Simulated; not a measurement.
Reactions of C2H4BNO (`BC(=O)N=C`).

Program: an electronic-structure code. Geometries: PBE0-D4/def2-TZVP. ΔE: electronic, gas phase. CBS: MP2 limit from def2 TZ/QZ plus the TZ coupled-cluster correction, frozen cores. This one scheme is used for every species. Functionals use def2-TZVPP. For As outer-core shells are correlated without core-valence functions, which leaves a few kJ/mol of doubt a bond. Scalar relativity is left out up to krypton. One conformer a species, not always the lowest. Close contacts that the SMILES don't draw, and that count in the energies: O···B 1.66 Å in `BC(=O)N=C`.

```
                                                       reaction  r2SCAN-D4 (kcal/mol)  ωB97M-V (kcal/mol)  CCSD(T)/CBS(def2) (kcal/mol)
          `BC(=O)N=C` + `OC[SiH2]Cl` → `BOC[SiH2]Cl` + `C=NC=O`                 -30.6               -34.1                         -36.0
           `BC(=O)N=C` + `C[SiH2]CF` → `B[SiH](C)CF` + `C=NC=O`                  10.8                 8.2                           5.4
`BC(=O)N=C` + `C[SiH2]N[SiH3]` → `BN([SiH3])[SiH2]C` + `C=NC=O`                 -25.9               -29.6                         -31.5
                  `BC(=O)N=C` + `[AsH3]` → `B[AsH2]` + `C=NC=O`                  -1.0                -3.0                          -6.5
              `BC(=O)N=C` + `C[SiH2]N` → `BN[SiH2]C` + `C=NC=O`                 -29.7               -33.1                         -34.8
                        `BC(=O)N=C` + `CBN` → `BCBN` + `C=NC=O`                   0.5                -2.7                          -4.4
```

Largest T1 diagnostic: 0.018, for `BC(=O)N=C`.

Wall-clock times of runs on species here (4 to 15 atoms): PBE0-D4/def2-TZVPP single point (14 runs), 0.35 to 5 s each on 2 to 4 threads, plus one NVIDIA H100 GPU for one of the runs; PBE0-D4/def2-TZVP vibrational analysis (13 runs), 4.7 s to 3.8 min each on 2 to 4 threads, plus one NVIDIA H100 GPU for one of the runs. They ran on various AMD EPYC, Arm Neoverse and Intel Xeon processors (where recorded). Some hosts and some GPUs were shared, and the program was a development build.
